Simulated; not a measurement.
Geometry (Å), basis def2-TZVPP:
```xyz
5

Li    -1.10544    -0.64456    -0.93118
C      0.27006     0.15747     0.22749
H      0.85192    -0.59472     0.77580
H     -0.15467     0.82699     0.98666
H      0.99871     0.75661    -0.33384
```

Output of a run of the program:

```
WARN dft: RAYON_NUM_THREADS=1 ignored (pool sized by the plan → 1); use --threads N
Functional definition: PBE
integrals: 0.04 GiB planned
563 factors; integrals over basis functions are off by at most 7.0e-4 eV
mean field: 0.22 GiB planned
mean field evaluation 1: about -1275.3038 eV, gradient 7.2e1 eV
mean field evaluation 2: about -1275.3028 eV, gradient 7.2e1 eV
mean field evaluation 4: about -1286.1863 eV, gradient 2.2e1 eV
mean field evaluation 8: about -1287.7892 eV, gradient 6.2e-1 eV
mean field evaluation 16: about -1287.7905 eV, gradient 2.2e-5 eV
mean field evaluation 32: about -1239.1377 eV, gradient 2.5e1 eV
mean field -1287.79049205 eV, -47.3254276872 hartree, gradient 1.1e-7 eV, S^2 0.000000; 1 other end points of the search recorded, 0 dependent functions left out
2 core orbitals not correlated
reference -1279.64897290 eV, -47.0262323768 hartree; 4, 4 occupied and 86, 86 virtual orbitals, 563 factors
Total energy: -1289.41762375 eV, -47.3852236740 hartree
```

Task: Write an input that produces this run.

Result: Several could match; the one computed here: 
Input:
```yaml
crystal:
  periodic: [false, false, false]
  atoms:
    - {symbol: Li, position_ang: [-1.10544332, -0.64455546, -0.93118323]}
    - {symbol: C, position_ang: [0.27006175, 0.15746604, 0.22748971]}
    - {symbol: H, position_ang: [0.85191820, -0.59472364, 0.77579538]}
    - {symbol: H, position_ang: [-0.15466566, 0.82698661, 0.98665647]}
    - {symbol: H, position_ang: [0.99870689, 0.75660719, -0.33384040]}
basis:
  gaussian:
    orbitals: def2-TZVPP
hamiltonian:
  xc: pbe
magnetization: {spin_polarized: false}
correlation: {method: rpa, electrons: outside_noble_gas}
```
